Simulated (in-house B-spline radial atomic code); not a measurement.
The outermost shell (largest non-relativistic mean radius) with and without relativity; Dirac values are averaged over j. Computed with an all-electron radial atomic-structure program (B-spline basis): non-relativistic Hartree-Fock and Dirac-Hartree-Fock, averages of the configuration (point nuclei without relativity, finite nuclei with it).

For ions that NIST doesn't list, the configuration is carried over from the isoelectronic series.

```csv
ion,configuration,outermost shell,radius non-relativistic (bohr),radius Dirac (bohr),radius change (%),level non-relativistic (eV),level Dirac (eV),spin-orbit splitting (eV)
Al6+,[He] 2s2 2p3,2s,0.56867,0.56708,-0.27952,-270.272,-271,-
Cl6+,[Ne] 3s1,?,?,?,?,?,?,?
Zn6+,[Ar] 3d6,3d,0.6977,0.69956,0.26674,-141.667,-140.97,0.49896
Ru6+,[Kr] 4d2,4d,1.2602,1.2676,0.58844,-93.174,-92.319,0.50733
Fr6+,[Xe] 4f14 5d10 6s2 6p1,?,?,?,?,?,?,?
Ra6+,[Xe] 4f14 5d10 6s2 6p2,6p,1.9174,1.8463,-3.7108,-76.410,-78.861,7.7343
Pa6+,[Xe] 4f14 5d10 6s2 6p5,?,?,?,?,?,?,?
Hs6+,[Rn] 5f14 6d2,6d,1.6218,1.6504,1.763,-78.433,-75.524,2.658
Mt6+,[Rn] 5f14 6d3,6d,1.5756,1.6023,1.6938,-81.207,-78.209,2.9982
Og6+,[Rn] 5f14 6d10 7s2,7s,2.1219,1.6846,-20.612,-71.117,-92.678,-
```

(1) Fill in the row of Cl6+.

(2) Fill in the row of Fr6+.

(3) Fill in the row of Pa6+.

Results:

(1) outermost shell: 3s; radius non-relativistic (bohr): 1.2834; radius Dirac (bohr): 1.2792; radius change (%): -0.3298; level non-relativistic (eV): -113.395; level Dirac (eV): -113.75.

(2) outermost shell: 6p; radius non-relativistic (bohr): 1.9851; radius Dirac (bohr): 1.9119; radius change (%): -3.6864; level non-relativistic (eV): -73.097; level Dirac (eV): -75.404; spin-orbit splitting (eV): 6.8151.

(3) outermost shell: 6p; radius non-relativistic (bohr): 1.7435; radius Dirac (bohr): 1.6768; radius change (%): -3.8236; level non-relativistic (eV): -86.468; level Dirac (eV): -89.422; spin-orbit splitting (eV): 10.969.

Cost: 20 timed runs behind this took 0.04 to 2.6 s of wall time each (median 0.43 s), on one thread (processor not recorded).
